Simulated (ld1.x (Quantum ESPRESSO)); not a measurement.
# Ra (Z = 88): one change to a TM potential, before and after

Ra (Z = 88), norm-conserving Troullier–Martins (Kleinman–Bylander form), made with ld1.x (Quantum ESPRESSO) 7.5 (Wu–Cohen, scalar-relativistic). Core [Rn], reference 6d1 7s1 7p0. Waves: 7s (bound): rc 3.05 bohr; 6d (bound): rc 4.20 bohr; 7p (bound, empty): rc 3.75 bohr. Local part: the p channel. Core correction: none.

Change: wave 7p (bound): rc 3.75 bohr becomes 7p (bound): rc 3.70 bohr.

Cutoffs: the cutoffs (Ry, on a coarse ladder) from which the occupation-weighted sum of valence levels, in a spherical-Bessel basis at the reference potential, stays within 10 and 1 mRy of its value at 400 Ry; they do not see the model core or the augmentation charge, which bear on the density cutoff. Errors are all-electron minus pseudo energies relative to the spin-unpolarised reference configuration.

Problem. What does the change do?

Solution. Both files are so soft that the ladder of cutoffs tells neither apart; both files keep a bound ghost (s); the number of tests that count goes from 7 to 6; of the 6 tests that both files solve, the error grows in 1 and shrinks in 0 by more than 15 % and 0.3 meV (median size 69.4 → 68.1 meV).

| quantity | base | changed |
| --- | --- | --- |
| cutoff, loose | 6 Ry | 6 Ry |
| cutoff, tight | 12 Ry | 12 Ry |
| bound ghosts | s | s |
| tests counted (converged, no solver errors) | 7 of 7 | 6 of 7 |
| error for 6d0 7s2 7p0, meV [ΔE -1.99 eV] | +62 | +61 |
| error for 6d0 7s1 7p0, meV [ΔE 3.45 eV] | +78 | +78 |
| error for 6d0 7s1.5 7p0, meV [ΔE 0.19 eV] | +76 | +75 |
| error for 6d0.5 7s1.5 7p0, meV [ΔE -1.00 eV] | +8.7 | +8.6 |
| error for 6d0 7s0 7p1, meV [ΔE 6.50 eV] | +822 | +1187 |
| error for 6d1 7s0 7p0, meV [ΔE 5.03 eV] | -39 | -39 |
| s: phases at 4.56 bohr within 0.05 rad from the reference energy up to (Ry; the scan ends near 5) | 1.3 | 1.4 |
| p: phases at 4.56 bohr within 0.05 rad from the reference energy up to (Ry; the scan ends near 5) | 0.0 | 0.0 |
| d: phases at 4.56 bohr within 0.05 rad from the reference energy up to (Ry; the scan ends near 5) | 0.6 | 0.6 |

Changed file: Tests not counted: 6d0 7s0 7p2 (solver errors, printed error +929 meV). These tests converged, but a pseudo level misses the all-electron one widely, so the file describes the atom poorly there or has found another state: 6d0 7s0 7p1: empty 6d by 2.3 eV. A true bound ghost makes a file unfit for plane-wave use even where its test errors are small: the radial tests pick states by their node count and pass the ghost by.

Of two timed runs behind this, the shorter took 1.8 s of wall time and the longer 2.6 s, on one thread (processor not recorded).
